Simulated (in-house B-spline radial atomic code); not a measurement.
Inner levels of meitnerium as electrons are removed. A shift is the extra binding of the orbital against the neutral atom ([Rn] 5f14 6d7 7s2). The density at the nucleus is averaged over the nuclear charge. Computed with a B-spline radial code for spherical atoms: Dirac-Hartree-Fock, average of the configuration, finite nuclei.

```
  ion      configuration  shift of 2p3/2 (eV)  shift of 2s1/2 (eV)  shift of 3p3/2 (eV)  radius of 2p3/2 (bohr)  radius of 2s1/2 (bohr)  radius of 3p3/2 (bohr)  Σ<r²> (bohr²)  change of density at nucleus (bohr⁻³)
Mt71+           [Kr] 4d2                 4613              4620.58               4387.9                0.045983                0.042397                 0.12393        0.91937                               -14063.8
Mt72+           [Kr] 4d1              4749.06               4757.6               4507.4                0.045973                0.042392                 0.12379        0.84854                                -9343.2
Mt73+  [Ar] 3d10 4s2 4p6              4886.26              4895.78              4627.75                0.045963                0.042386                 0.12365        0.77888                                -4558.9
Mt74+  [Ar] 3d10 4s2 4p5                    ?                    ?                    ?                       ?                       ?                       ?              ?                                      ?
Mt75+  [Ar] 3d10 4s2 4p4                    ?                    ?                    ?                       ?                       ?                       ?              ?                                      ?
Mt76+  [Ar] 3d10 4s2 4p3              5307.91               5323.5              4990.09                0.045931                0.042361                 0.12339        0.57851                               -18175.9
Mt77+  [Ar] 3d10 4s2 4p2                    ?                    ?                    ?                       ?                       ?                       ?              ?                                      ?
Mt78+  [Ar] 3d10 4s2 4p1              5593.76              5613.54              5235.03                0.045907                0.042344                 0.12312        0.44924                               -27740.7
Mt79+      [Ar] 3d10 4s2              5738.11              5760.02              5358.51                0.045895                0.042335                 0.12298        0.38586                               -32673.8
Mt80+      [Ar] 3d10 4s1              5888.84              5909.66              5488.17                0.045882                0.042332                 0.12281         0.3306                                -183210
Mt81+          [Ar] 3d10              6040.47              6060.19              5618.48                0.045868                0.042328                 0.12264        0.27597                                -335999
Mt82+           [Ar] 3d9              6304.45              6327.69              5812.31                0.045832                 0.04231                 0.12217        0.26024                                -326676
```

Q: Fill in the row of Mt74+.

A: shift of 2p3/2 (eV): 5025.86; shift of 2s1/2 (eV): 5037.37; shift of 3p3/2 (eV): 4747.85; radius of 2p3/2 (bohr): 0.045954; radius of 2s1/2 (bohr): 0.042378; radius of 3p3/2 (bohr): 0.12365; Σ<r²> (bohr²): 0.71121; change of density at nucleus (bohr⁻³): -9002.6.

Q: Fill in the row of Mt75+.

A: shift of 2p3/2 (eV): 5166.41; shift of 2s1/2 (eV): 5179.95; shift of 3p3/2 (eV): 4868.63; radius of 2p3/2 (bohr): 0.045942; radius of 2s1/2 (bohr): 0.04237; radius of 3p3/2 (bohr): 0.12352; Σ<r²> (bohr²): 0.64442; change of density at nucleus (bohr⁻³): -13541.1.

Q: Fill in the row of Mt77+.

A: shift of 2p3/2 (eV): 5450.36; shift of 2s1/2 (eV): 5468.03; shift of 3p3/2 (eV): 5112.23; radius of 2p3/2 (bohr): 0.045919; radius of 2s1/2 (bohr): 0.042353; radius of 3p3/2 (bohr): 0.12325; Σ<r²> (bohr²): 0.51345; change of density at nucleus (bohr⁻³): -22908.5.

Time and hardware: 13 timed runs behind this took 0.41 to 2.5 s of wall time each (median 0.57 s), on one thread (processor not recorded).
